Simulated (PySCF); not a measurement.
The same groups moved round the core (butadiene amino+boryl). Isolated molecules, 0 K electronic values unless said otherwise. One relaxed conformer stands for each flexible species; it need not be the lowest. Strings in code marks are SMILES.

The numbers are results of PySCF with B3LYP-D3(BJ)/def2-TZVP // PBE0-D4/def2-TZVP, not measurements. All candidates: neutral, multiplicity 1. B3LYP has the VWN-RPA correlation part, as in Gaussian. Excitations are Tamm–Dancoff values on a coarser integration grid. The basis has no diffuse functions, so Rydberg states are missing or too high.

| Quantity | Value |
|---|---|
| T1 excitation (TDA) | 2.72 eV |
| LUMO | -1.91 eV |
| brightest of the four lowest singlets (TDA) | 4.64 eV |

**Question.** Say which member has these values.
A. `B/C=C/C=C/N`
B. `B/C=C(/N)C=C`
C. `B/C(N)=C\C=C`
D. `B/C=C/C(=C)N`

**Answer.** B, `B/C=C(/N)C=C`. The others give `B/C=C/C=C/N`: 2.48 eV, -1.67 eV, 4.63 eV; `B/C=C/C(=C)N`: 2.35 eV, -2.38 eV, 5.50 eV; `B/C(N)=C\C=C`: 1.68 eV, -2.29 eV, 3.41 eV
